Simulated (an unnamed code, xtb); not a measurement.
# Relative energy of two structures of C2H4MgO

Structure X: a singlet given by its coordinates. Structure Y: `C=C[O][MgH]`, a singlet. Both are isolated molecules in the gas phase, relaxed with PBE0-D3(BJ)/pcseg-1; the shapes shown needn't be the lowest conformers.

X (Å):

```xyz
8

C     0.2621    1.3984   -0.5985
C    -0.4578    0.4598   -1.2795
Mg   -1.6699    1.1980    0.8613
O    -0.2770    2.3329    0.1414
H     1.3618    1.3437   -0.5974
H    -2.8850    0.6244    1.8941
H     0.0245   -0.3625   -1.8014
H    -1.5092    0.6460   -1.5374
```

Close contacts (Å): C1–C2 1.36, C1–Mg3 2.43, C1–O4 1.31, C2–Mg3 2.57, Mg3–O4 1.94, C1–H5 1.10, C2–H7 1.09, C2–H8 1.10, Mg3–H6 1.69, Mg3–H8 2.47.

Y (Å):

```xyz
8

C    -0.3301    0.1662   -0.4613
C     0.2854   -0.9185    0.0268
Mg    1.7063   -0.2515    2.6379
O     0.9948   -0.9916    1.1415
H    -0.8882    0.1083   -1.3924
H    -0.2897    1.1268    0.0549
H     0.2217   -1.8678   -0.5218
H     2.4240    0.3150    4.0626
```

Quicker runs give these differences E(Y) − E(X): GFN2-xTB −0.80 kcal/mol; HF/STO-3G −0.83 kcal/mol (at GFN2-xTB geometries); r2SCAN-D4/def2-SVP −1.21 kcal/mol (at GFN2-xTB geometries).

Task: Estimate E(Y) − E(X) at the level CCSD(T)/def2-TZVP.

Result: Too close to call at this level: CCSD(T)/def2-TZVP gives E(Y) − E(X) = +0.50 kcal/mol.

Level by level:

| level | geometry | E(Y) − E(X) (kcal/mol) | departure from the last row (kcal/mol) | job, with rough time for the two |
| --- | --- | --- | --- | --- |
| GFN2-xTB | GFN2-xTB | −0.80 | −1.30 | optimisation |
| HF/STO-3G | GFN2-xTB | −0.83 | −1.32 | single point, 0.26 s |
| r2SCAN-D4/def2-SVP | GFN2-xTB | −1.21 | −1.70 | single point, 3.2 s |
| PBE0-D3(BJ)/pcseg-1 | PBE0-D3(BJ)/pcseg-1 | −1.73 | −2.23 | optimisation, 30 s |
| HF/def2-TZVP | PBE0-D3(BJ)/pcseg-1 | −2.45 | −2.94 | part of the CCSD(T) run |
| MP2/def2-TZVP | PBE0-D3(BJ)/pcseg-1 | +0.67 | +0.18 | part of the CCSD(T) run |
| CCSD(T)/def2-TZVP | PBE0-D3(BJ)/pcseg-1 | +0.50 |  | single point, 47 s |

The largest departure from CCSD(T)/def2-TZVP is that of HF/def2-TZVP, 2.94 kcal/mol.

With harmonic frequencies from PBE0-D3(BJ)/pcseg-1 (ideal gas, rigid rotor, one conformer each, 298.15 K, 1 atm): on the last row, ΔE + ΔZPE = +0.73, ΔH = +0.89, ΔG = +0.14 kcal/mol.

The correlated steps freeze 4 core orbitals; the last core shell of Mg is correlated, in a basis made for valence electrons. Mirror images aren't counted in ΔG. Codes used: unnamed code, xtb 6.7.1; the last row on 1 thread of Intel(R) Xeon(R) 6975P-C (Granite Rapids) on a shared host.

Wall times with 8 atoms in the input: unnamed code (10 runs), 0.12 to 46 s each. They ran on one thread of Intel Xeon 6975P-C (Granite Rapids). Each time covers all that its run computed. The machines were shared, and the unnamed code was a development build.
